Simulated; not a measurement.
Program: an electronic-structure code. Geometries: PBE0-D4/def2-TZVP. ΔE: electronic, gas phase. CBS: MP2 limit from def2 TZ/QZ plus the TZ coupled-cluster correction, frozen cores. This one scheme is used for every species. Each species was taken in one conformer, which may not be the lowest.

Reaction (ligand exchange at a B–Cl bond): `CB(Cl)CF` + H₂S → `CB(S)CF` + HCl

| species | CCSD(T)/CBS(def2) energy (Eh) |
| --- | --- |
| `CB(Cl)CF` | -663.52447 |
| H₂S | -398.97279 |
| `CB(S)CF` | -602.11208 |
| HCl | -460.38127 |

(1) Work out ΔE.

Largest T1 diagnostic among the species: 0.012.

Answers

(1) ΔE = (-602.11208) + (-460.38127) − (-663.52447) − (-398.97279) = 0.00391 Eh = +2.5 kcal/mol.

In def2-TZVPP, CCSD(T) changes the Hartree–Fock value by −2.9 kcal/mol (the triples alone add −0.5 kcal/mol) and MP2 changes it by −2.9 kcal/mol.

Wall times of runs on species here: CCSD(T)/def2-TZVPP single point (4 runs), 0.25 s to 2.7 min each. They ran on 2 to 4 threads of Arm Neoverse V1 or Intel Xeon Platinum 8488C (where recorded). Some shared hosts; development build.
